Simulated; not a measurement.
Se3+, configuration [Ar] 3d10 4s2 4p1 (the NIST ground configuration). Method: scalar-relativistic Kohn-Sham, r2SCAN, spin-polarised, spherical densities, finite nucleus; open shells are filled with parallel spins first; meta-GGA in the generalised Kohn-Sham scheme; Fermi nuclear charge, rms radius 4.14 fm; computed with a radial shooting solver on a logarithmic mesh with Libxc functionals.

Unscreened Slater integrals over Kohn-Sham orbitals (eV). They are taken over the spin-up orbitals. Empty in this configuration: 4d.

integral     value
F0(4p,4p)   13.086
F2(4p,4p)   7.0000
F0(4p,4s)   13.864
G1(4p,4s)   9.3969
F0(4p,3d)   16.803
F2(4p,3d)   3.7010
G1(4p,3d)   1.3094
G3(4p,3d)   1.1932
F0(4p,3p)   16.899
F2(4p,3p)   3.4620
G0(4p,3p)  0.87533
G2(4p,3p)   1.0157
F0(4p,4d)   10.816
F2(4p,4d)   5.2576
G1(4p,4d)   6.2930
G3(4p,4d)   3.8723
F0(4s,4s)   14.840
F0(4s,3d)   18.770
G2(4s,3d)   1.7310
F0(4s,3p)   18.898
G1(4s,3p)   1.2968
F0(4s,4d)   11.203
G2(4s,4d)   4.2081
F0(3d,3d)   39.927
F2(3d,3d)   18.993
F4(3d,3d)   11.924
F0(3d,3p)   40.644
F2(3d,3p)   19.486
G1(3d,3p)   23.664
G3(3d,3p)   14.622
F0(3d,4d)   12.728
F2(3d,4d)   2.0786
F4(3d,4d)  0.88658
G0(3d,4d)  0.80716
G2(3d,4d)  0.82368
G4(3d,4d)  0.59850
F0(3p,3p)   41.759
F2(3p,3p)   20.947
F0(3p,4d)   12.759
F2(3p,4d)   1.8885
G1(3p,4d)  0.66389
G3(3p,4d)  0.53844
F0(4d,4d)   9.4928
F2(4d,4d)   4.9281
F4(4d,4d)   3.2640

Derived for the open shells (J is the average intra-shell exchange parameter used in DFT+U). 4p: J = F2/5 = 1.400 eV.

The calculation behind this took 0.2 s of wall time on one thread (processor not recorded).
